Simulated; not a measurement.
Isolated molecules relaxed with PBE0-D4/def2-TZVP; ΔE leaves out vibrations. CBS: MP2 limit from def2 TZ/QZ plus the TZ coupled-cluster correction, frozen cores. Functionals use def2-TZVPP. B3LYP here is the variant with VWN-RPA as its local correlation; programs differ in this. def2 core potentials past Kr. For Sn outer-core shells are correlated without core-valence functions, which leaves a few kJ/mol of doubt a bond. Each species was taken in one conformer, which may not be the lowest.

Reaction (redistribution): `[F][Sn][Cl]` + `CO[SiH2][SnH3]` → `C[O][Sn][F]` + `Cl[SiH2][SnH3]`

`[F][Sn][Cl]`:

Cartesian coordinates in Å:
```
F 0.445 1.413 0.577
Sn -0.853 0.290 -0.317
Cl 0.408 -1.704 -0.260
```

`CO[SiH2][SnH3]`:

```xyz
12

C     1.911    0.671    0.166
O     1.400   -0.619    0.409
Si    0.052   -1.198   -0.337
Sn   -2.033    0.222    0.185
H     2.178    0.805   -0.889
H     1.190    1.449    0.444
H     2.809    0.801    0.771
H    -0.125   -2.584    0.160
H     0.244   -1.227   -1.817
H    -1.861    1.834   -0.359
H    -2.360    0.279    1.861
H    -3.406   -0.434   -0.594
```

`C[O][Sn][F]`:

```xyz
7

C    -0.339   -0.257   -0.746
O     0.329   -0.936    0.290
Sn    1.052   -0.200    1.954
F     0.524    1.648    1.616
H    -0.453    0.813   -0.542
H     0.219   -0.375   -1.682
H    -1.333   -0.693   -0.890
```

`Cl[SiH2][SnH3]`:

Z-matrix (Å, degrees):
```
Si
Sn 1 2.563
Cl 1 2.065 2 109.3
H 1 1.484 2 111.7 3 -118.9
H 1 1.484 2 111.7 3 118.9
H 2 1.708 1 110.2 3 179.5
H 2 1.705 1 110.0 3 -60.6
H 2 1.705 1 110.0 3 59.6
```

Problem. Is it downhill or uphill in electronic energy at CCSD(T)/CBS, and by how much? (Best estimate.)

Solution. The calculation gave: Uphill: ΔE = +46.1 kJ/mol.

Problem. What do these levels give: PBE-D4, B3LYP-D4, ωB97X-V, ωB97M-V, r2SCAN, PBE0, HF/def2-TZVPP, MP2/def2-TZVPP, CCSD/def2-TZVPP, MP2/def2-QZVPP, SCS-MP2/def2-QZVPP, CCSD/CBS(def2)? (An estimate is asked.)

Solution. The calculation gave: PBE-D4 43.3, B3LYP-D4 52.2, ωB97X-V 47.5, ωB97M-V 49.3, r2SCAN 47.5, PBE0 48.7, HF/def2-TZVPP 65.3, MP2/def2-TZVPP 45.2, CCSD/def2-TZVPP 50.1, MP2/def2-QZVPP 44.9, SCS-MP2/def2-QZVPP 47.0, CCSD/CBS(def2) 49.2 kJ/mol.

Largest T1 diagnostic among the species: 0.017.

In def2-TZVPP, CCSD(T) changes the Hartree–Fock value by −18.2 kJ/mol (the triples alone add −3.0 kJ/mol) and MP2 changes it by −20.1 kJ/mol. From PBE to PBE0 (25 % exact exchange), in def2-TZVPP and without D4, ΔE moves by +5.8 kJ/mol.

Wall times of runs on species here (3 to 12 atoms): PBE-D4/def2-TZVPP single point (4 runs), 1.1 to 3.2 s each on 2 to 4 threads; B3LYP-D4/def2-TZVPP single point (4 runs), 2 to 6.5 s each on 2 to 4 threads; B97M-V/def2-TZVPP single point (3 runs), 3.8 to 14 s each on 2 threads; CCSD(T)/def2-QZVPP single point, 14 s on one NVIDIA H100 GPU, with 2 threads; PBE0-D4/def2-TZVP relaxation (4 runs), 10 to 56 s each on 2 to 4 threads; PBE0-D4/def2-TZVP vibrational analysis (3 runs), 23 s to 2.3 min each on 2 threads. They ran on various AMD EPYC and Arm Neoverse processors (where recorded). Some hosts and some GPUs were shared, and the program was a development build.
